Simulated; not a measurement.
Values are calculated unless marked as measured or tabulated.
The radium ion Ra40+, 48 electrons, occupied as [Kr] 4d10 4f2. Level of theory: Dirac Kohn-Sham, HCTH/407, spin-unpolarised, spherical densities, finite nucleus; open shells fill j = l - 1/2 first; Fermi nuclear charge, rms radius 5.7211 fm (a radial shooting solver on a logarithmic mesh with Libxc functionals).

Spin-orbit splittings of the eigenvalues, e(l+1/2) - e(l-1/2), with zeta = 2 splitting/(2l+1) and mean radii in bohr:

[
 {"shell": "2p", "occ.": "6", "splitting (eV)": "3074", "zeta (eV)": "2049", "<r> j=l-1/2": "0.04921", "<r> j=l+1/2": "0.05889"},
 {"shell": "3p", "occ.": "6", "splitting (eV)": "708.7", "zeta (eV)": "472.5", "<r> j=l-1/2": "0.1472", "<r> j=l+1/2": "0.1642"},
 {"shell": "3d", "occ.": "10", "splitting (eV)": "147.4", "zeta (eV)": "58.94", "<r> j=l-1/2": "0.1420", "<r> j=l+1/2": "0.1470"},
 {"shell": "4p", "occ.": "6", "splitting (eV)": "211.1", "zeta (eV)": "140.7", "<r> j=l-1/2": "0.3221", "<r> j=l+1/2": "0.3499"},
 {"shell": "4d", "occ.": "10", "splitting (eV)": "42.57", "zeta (eV)": "17.03", "<r> j=l-1/2": "0.3399", "<r> j=l+1/2": "0.3476"},
 {"shell": "4f", "occ.": "2", "splitting (eV)": "12.40", "zeta (eV)": "3.542", "<r> j=l-1/2": "0.3202", "<r> j=l+1/2": "0.3236"}
]

Run time: the calculation behind this took 0.11 s on one thread (processor not recorded).
